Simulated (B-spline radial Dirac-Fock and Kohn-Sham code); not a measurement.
These are calculated numbers from a B-spline atomic structure program; the model is ΔSCF Dirac-Fock with Breit, self-energy and vacuum polarisation, finite nucleus, configuration average. Correlation and solid-state effects are left out.

Question: An atom or ion in its tabulated ground configuration has these computed binding energies (the last is its least bound level). Which is it?

```
level  binding energy (eV)
   1s              40864.6
2p1/2               6586.7
3p1/2               1683.4
3p3/2               1594.1
3d5/2               1292.1
4p3/2                577.6
   4d                471.5
```

Answer: Ce¹⁷⁺: Z = 58 with 41 electrons, [Kr] 4d5. The hydrogen-like estimate √(E/Ry) = 54.8 for the K level lies 3.2 below Z (screening lowers it, relativity raises it); the outermost level, at 471.5 eV, points to the charge.

Question: Identify the element and charge state from the binding energies below (tabulated ground configuration; the least bound level is included).

```
level  binding energy (eV)
   1s              55503.9
2p1/2              10260.9
2p3/2               9465.6
   3s               3621.4
3p3/2               3248.2
3d3/2               2920.8
3d5/2               2882.9
```

Answer: Dy³⁸⁺: Z = 66 with 28 electrons, [Ar] 3d10. The hydrogen-like estimate √(E/Ry) = 63.9 for the K level lies 2.1 below Z (screening lowers it, relativity raises it); the outermost level, at 2882.9 eV, points to the charge.

Question: An atom or ion in its tabulated ground configuration has these computed binding energies (the last is its least bound level). Which is it?

| level | binding energy (eV) |
| --- | --- |
| 1s | 115792.1 |
| 3d5/2 | 3752.8 |
| 4p3/2 | 1247.5 |
| 4d3/2 | 981.6 |
| 4d5/2 | 939.0 |
| 4f5/2 | 587.2 |
| 6s | 209.4 |

Answer: U¹²⁺: Z = 92 with 80 electrons, [Xe] 4f14 5d10 6s2. The hydrogen-like estimate √(E/Ry) = 92.3 for the K level lies 0.3 above Z (screening lowers it, relativity raises it); the outermost level, at 209.4 eV, points to the charge.
